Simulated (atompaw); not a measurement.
## Cutoff test, vanadium, PAW (atompaw)

* Element: V (Z = 23)
* Generator: atompaw 4.2.0.5
* Type: PAW
* Functional: PBE
* Relativity: scalar-relativistic
* Frozen core: [Ar]
* Valence charge: 5
* Reference configuration: 3d3.5 4s1.5 4p0
* Partial waves: 4s (bound): rc 2.85 bohr; 4s channel at 0.15 Ry: rc 2.85 bohr; 4p (bound, empty): rc 2.85 bohr; 4p channel at 0.5 Ry: rc 2.85 bohr; 3d (bound): rc 2.85 bohr; 3d channel at 2.95 Ry: rc 1.65 bohr; 4f channel at -0.15 Ry: rc 2.60 bohr; 4f channel at 1.65 Ry: rc 2.60 bohr
* Local potential: troulliermartins scheme with l = 4 at 0.5 Ry, radius 2.55 bohr
* Core correction: smooth core density matched at 2.80 bohr
* Augmentation charge: besselshape compensation charge, radius 2.68 bohr; PAW radius 2.85 bohr; waves and projectors: custom polynom vanderbiltortho

The pseudo-atom Hamiltonian at the reference potential is diagonalised in spherical Bessel functions j_l(qr) that vanish at 20 bohr, with q² up to the cutoff. All-electron valence levels (Ry): 4s -0.3117, 4p -0.0896, 3d -0.2650.

Question: How do the lowest levels (Ry) of each channel move with the cutoff, and are there ghosts?

Answer:

```
cutoff (Ry)     s #1     s #2     p #1     p #2     d #1    d #2    f #1    f #2  Σ f·Δε (mRy)
          8  -1.9666  -0.3116  -0.0895   0.0462  -0.2547  0.0529  0.1049  0.2242          36.3
         10  -3.6666  -0.3116  -0.0896   0.0462  -0.2634  0.0526  0.1049  0.2242           5.7
         12  -4.3490  -0.3117  -0.2580  -0.0896  -0.2644  0.0524  0.1049  0.2242           2.1
         15  -4.5182  -0.3117  -0.6107  -0.0896  -0.2644  0.0524  0.1049  0.2242           2.0
         18  -4.5340  -0.3117  -0.6644  -0.0896  -0.2648  0.0524  0.1049  0.2242           0.6
         21  -4.5474  -0.3117  -0.6730  -0.0896  -0.2650  0.0524  0.1049  0.2242           0.2
         25  -4.5705  -0.3117  -0.6738  -0.0896  -0.2650  0.0524  0.1049  0.2242           0.1
        400  -4.5998  -0.3117  -0.6794  -0.0896  -0.2650  0.0524  0.1049  0.2242           0.0
```

Result: ghost states, extra bound levels that the all-electron valence spectrum of the same l lacks: s at -62.6 eV, p at -9.2 eV (a true bound ghost makes a file unfit for plane-wave use); 10 mRy is reached at 10 Ry and 1 mRy at 18 Ry.

Time and hardware: the atompaw run behind this took 6.3 s of wall time on one thread (processor not recorded).
